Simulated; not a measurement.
Reactions of CH2ClF3GeO, SMILES `FC(F)(F)[O][GeH2][Cl]`.

Computed with an electronic-structure code on PBE0-D4/def2-TZVP structures; ΔE is electronic, products minus reactants. CBS: MP2 limit from def2 TZ/QZ plus the TZ coupled-cluster correction, frozen cores. This one scheme is used for every species. For Br, Ge outer-core shells are correlated without core-valence functions, which leaves a few kJ/mol of doubt a bond. Scalar relativity is left out up to krypton. Each species was taken in one conformer, which may not be the lowest.

(1) Order these by ΔE at CCSD(T)/CBS, lowest first. (An estimate is asked.)
A. `FC(F)(F)[O][GeH2][Cl]` → `[Cl][GeH]` + `OC(F)(F)F`
B. `FC(F)(F)[O][GeH2][Cl]` + `FC[SiH2]Br` → `[Cl][GeH2][SiH2]Br` + `FCOC(F)(F)F`
C. `FC(F)(F)[O][GeH2][Cl]` + H–F → `[F][GeH2][Cl]` + `OC(F)(F)F`
D. `FC(F)(F)[O][GeH2][Cl]` + `NC=O` → `N[C](=O)[GeH2][Cl]` + `OC(F)(F)F`
E. `FC(F)(F)[O][GeH2][Cl]` + `NCO[SiH3]` → `FC(F)(F)[O][GeH3]` + `NCO[SiH2]Cl`
F. `FC(F)(F)[O][GeH2][Cl]` + H–F → `[F][GeH2][O]C(F)(F)F` + HCl

Largest T1 diagnostic: 0.016, for `NC=O`.

Results:

(1) E (-0.43 eV), C (-0.21 eV), F (+0.14 eV), D (+0.46 eV), B (+0.62 eV), A (+1.53 eV).

Wall times of runs on species here: PBE0-D4/def2-TZVP vibrational analysis (12 runs), 1.2 s to 3.1 min each. They ran on 2 to 4 threads of various AMD EPYC and Arm Neoverse processors (where recorded). Some shared hosts; development build.
